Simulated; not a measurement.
The gradient vanishes at this geometry of [Cu(NH3)4]2+ (point group D2d).

```xyz
17

Cu    -0.0001    -0.0001     0.0001
N     -1.1827     1.6256     0.4021
H     -0.6871     2.3641     0.9001
H     -1.9832     1.3987     0.9911
H     -1.5683     2.0646    -0.4340
N     -1.6328    -1.2110    -0.2665
H     -2.3863    -0.7550    -0.7797
H     -2.0475    -1.5330     0.6080
H     -1.4199    -2.0533    -0.7997
N      1.2222    -1.6068     0.3575
H      1.5229    -2.0856    -0.4914
H      0.7818    -2.3200     0.9376
H      2.0772    -1.3533     0.8512
N      1.5933     1.1921    -0.4930
H      1.3243     2.0072    -1.0429
H      2.2913     0.7092    -1.0576
H      2.0947     1.5565     0.3170
```
Charge +2, spin multiplicity 2.

Question: A frequency calculation with PBE0/def2-TZVP, unrestricted follows. What does it show?

Answer: Minimum. Harmonic wavenumbers (cm⁻¹): 55, 96, 115, 115, 128, 155, 200, 200, 218, 294, 391, 398, 398, 597, 628, 633, 633, 701, 701, 719, 727, 1335, 1344, 1344, 1364, 1651, 1651, 1655, 1657, 1666, 1676, 1676, 1679, 3451, 3452, 3452, 3457, 3542, 3542, 3542, 3544, 3544, 3545, 3545, 3545. No other multiplicity that converged ends lower. At this point <S²> = 0.75.
